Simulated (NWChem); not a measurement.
# BNH5Cl; SMILES of its parts BCl.N

```xyz
8

B     -0.8055    -0.4410     0.0000
H     -1.4355    -0.6234     1.0350
H     -1.4355    -0.6234    -1.0350
Cl     0.1345     1.1691     0.0000
N      0.3782    -1.5693     0.0000
H      0.9821    -1.4544    -0.8287
H     -0.0003    -2.5286     0.0000
H      0.9821    -1.4544     0.8287
```
Atoms are numbered in this order, from 1.

Computed with NWChem. Pople sets run with spherical d functions. Geometry: optimised at PBE-D3(BJ)/def2-SVP. Ions are spin-unrestricted doublets at the neutral geometry; other ion states weren't tried. Functional: LC-ωPBE (HJS hole) with 6-31G*; rows give the range parameter ω in 1/bohr.

```
range parameter (1/bohr)  vertical ionisation energy, ΔSCF (eV)  −ε(HOMO) (eV)  ΔSCF minus −ε(HOMO) (eV)
------------------------  -------------------------------------  -------------  ------------------------
0.10                                                          ?              ?                         ?
0.20                                                       9.45           8.32                      1.13
0.30                                                       9.70           9.21                      0.49
0.35                                                       9.81           9.56                      0.25
0.50                                                      10.07          10.31                     -0.24
```

Question: Complete the blanks.

Answer: 
- 0.10, vertical ionisation energy, ΔSCF (eV): 9.28
- 0.10, −ε(HOMO) (eV): 7.11
- 0.10, ΔSCF minus −ε(HOMO) (eV): 2.17
